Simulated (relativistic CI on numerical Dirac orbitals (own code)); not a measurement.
## Electric-dipole lines of Rg¹¹⁰⁺

Method of calculation: Dirac equation for one electron, model QED (radiative potential, 1s self-energy scaled to tabulated hydrogen-like ionisation energies) (own radial code, finite nucleus).

CI space: 1s, 2s, 2p, 3s, 3p, 3d, 4s, 4p, 4d, 4f, 5s, 5p, 5d, 5f, 5g, 6s, 6p, 6d. Levels of other configurations are missing.

```
λ vac (Å)            Lower            Upper   A (s⁻¹)        gf  Branching (%)
   0.0749    1s 2S_1/2 [1]   2p 2P°_3/2 [4]  7.51e+16  2.53e-01           97.1
   0.3441   2p 2P°_1/2 [2]    3d 2D_3/2 [7]  1.05e+16  7.45e-01           79.4
   0.3755   2p 2P°_3/2 [4]   4d 2D_5/2 [15]  3.13e+15  3.97e-01           68.6
   0.5003   2p 2P°_3/2 [4]    3d 2D_5/2 [9]  9.51e+15  2.14e+00           92.4
   0.9633    3d 2D_3/2 [7]  5f 2F°_5/2 [21]  7.38e+14  6.16e-01           58.5
   1.0178    3d 2D_5/2 [9]  5f 2F°_7/2 [24]  6.92e+14  8.60e-01           60.0
   1.0626    2s 2S_1/2 [3]   2p 2P°_3/2 [4]  8.59e+14  5.82e-01            1.1
   1.3767    3d 2D_3/2 [7]  4f 2F°_5/2 [14]  2.11e+15  3.60e+00           88.9
   1.3776   3p 2P°_3/2 [8]   4d 2D_5/2 [15]  1.04e+15  1.77e+00           22.7
   1.4778    3d 2D_5/2 [9]  4f 2F°_7/2 [16]  2.07e+15  5.43e+00           94.8
   1.7130   3p 2P°_3/2 [8]   4s 2S_1/2 [11]  6.44e+14  5.67e-01           30.2
   2.9575   4d 2D_3/2 [12]  5f 2F°_5/2 [21]  3.73e+14  2.94e+00           29.6
   2.9593  4p 2P°_3/2 [13]   5d 2D_5/2 [22]  2.09e+14  1.65e+00            8.7
   3.1446  4f 2F°_5/2 [14]   5g 2G_7/2 [23]  6.45e+14  7.64e+00           93.3
   3.1453   4d 2D_5/2 [15]  5f 2F°_7/2 [24]  3.92e+14  4.65e+00           33.9
   3.2315  4f 2F°_7/2 [16]   5g 2G_9/2 [25]  6.44e+14  1.01e+01           96.6
   3.4686   3p 2P°_1/2 [5]    3d 2D_3/2 [7]  1.10e+14  7.97e-01            0.8
   3.5624    3s 2S_1/2 [6]   3p 2P°_3/2 [8]  1.43e+14  1.09e+00            0.6
   3.7541  4p 2P°_3/2 [13]   5s 2S_1/2 [18]  2.09e+14  8.81e-01           16.9
   5.4542  5p 2P°_3/2 [20]   6d 2D_5/2 [30]  6.05e+13  1.62e+00            4.3
   7.0163  5p 2P°_3/2 [20]   6s 2S_1/2 [27]  8.15e+13  1.20e+00           10.7
   8.4103  4p 2P°_1/2 [10]   4d 2D_3/2 [12]  3.31e+13  1.40e+00            0.6
   8.6324   4s 2S_1/2 [11]  4p 2P°_3/2 [13]  3.47e+13  1.55e+00            0.3
   16.782  5p 2P°_1/2 [17]   5d 2D_3/2 [19]  1.14e+13  1.93e+00            0.4
   17.218   5s 2S_1/2 [18]  5p 2P°_3/2 [20]  1.12e+13  1.99e+00            0.2
   29.507  6p 2P°_1/2 [26]   6d 2D_3/2 [28]  4.64e+12  2.42e+00            0.3
   30.265   6s 2S_1/2 [27]  6p 2P°_3/2 [29]  4.41e+12  2.42e+00            0.1
   38.099  4p 2P°_3/2 [13]   4d 2D_5/2 [15]  4.81e+11  6.28e-01            0.0
   74.274  5p 2P°_3/2 [20]   5d 2D_5/2 [22]  1.79e+11  8.87e-01            0.0
   128.56  6p 2P°_3/2 [29]   6d 2D_5/2 [30]  7.60e+10  1.13e+00            0.0
```

Terms are leading LS components. Brackets give the number of a level in order of energy, since labels repeat. The list gives strong lines, with weight on those to low levels, without lines whose two gauges differ by over a factor of 2.5. Levels whose partners in the same complex of configurations lie outside the list can be far off, and so can their lines. Rates are taken at the computed energies, electric ones in the length gauge.

A run of the calculation behind this took 1.6 s of wall time on one thread (processor not recorded).
